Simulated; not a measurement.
Problem. Species: Cn. Configuration: [Hg] 5f14 6p5.5 6d10 7s2 7p0.5 (fractional occupations, a model configuration). All-electron calculation, Dirac Kohn-Sham, exchange-only PBE, spin-unpolarised, spherical densities, finite nucleus; open shells are shared between the two j in proportion to 2j + 1; Fermi nuclear charge, rms radius 6.07 fm (estimated from 0.836 A^(1/3) + 0.57 fm). Program: a radial shooting solver on a logarithmic mesh with Libxc functionals. Some entries of the table are withheld. Estimate them.

orbital,occ.,eigenvalue (Ry),<1/r> (bohr^-1),r(max) (bohr)
1s1/2,2,-14063.21,185.8,0.005281
2s1/2,2,-2856.622,49.81,(1)
2p1/2,2,-2786.053,50.57,0.02255
2p3/2,4,-1989.261,28.75,0.03458
3s1/2,2,-764.7118,17.44,0.09979
3p1/2,2,-729.4110,17.52,0.09065
3p3/2,4,-536.8945,11.72,0.1139
3d3/2,4,-480.7460,(2),0.08610
3d5/2,6,-447.8403,(3),0.09178
4s1/2,2,-217.9390,7.409,0.2211
4p1/2,2,(4),7.348,0.2152
4p3/2,4,(5),5.375,0.2578
4d3/2,4,-118.4437,5.208,0.2438
4d5/2,6,-109.5912,4.900,0.2547
4f5/2,6,-73.78507,(6),0.2082
4f7/2,8,-71.18254,(7),0.2128
5s1/2,2,-56.23933,3.419,0.4407
5p1/2,2,-48.43370,3.322,0.4444
5p3/2,4,-32.76981,2.557,0.5245
5d3/2,4,(8),2.353,0.5421
5d5/2,6,(9),2.226,0.5647
6s1/2,2,-10.04916,1.517,0.8744
6p1/2,1.83333,-7.23993,1.406,0.9175
5f5/2,6,-5.69984,1.853,0.6080
5f7/2,8,-5.23461,1.804,0.6205
6p3/2,3.66667,-3.99243,1.073,1.112
6d3/2,4,-0.84267,0.7989,1.337
7s1/2,2,-0.73013,0.5313,2.052
6d5/2,6,-0.59793,0.7313,1.422
7p1/2,0.166667,-0.23039,0.3902,2.510
7p3/2,0.333333,-0.07438,0.2326,3.950

Solution. 
(1) 2s1/2 r(max) (bohr): 0.03464
(2) 3d3/2 <1/r> (bohr^-1): 11.62
(3) 3d5/2 <1/r> (bohr^-1): 10.76
(4) 4p1/2 eigenvalue (Ry): -200.5222
(5) 4p3/2 eigenvalue (Ry): -145.7255
(6) 4f5/2 <1/r> (bohr^-1): 4.686
(7) 4f7/2 <1/r> (bohr^-1): 4.572
(8) 5d3/2 eigenvalue (Ry): -21.35378
(9) 5d5/2 eigenvalue (Ry): -19.13590

Time and hardware: the run behind this took 0.16 s on one thread (processor not recorded).
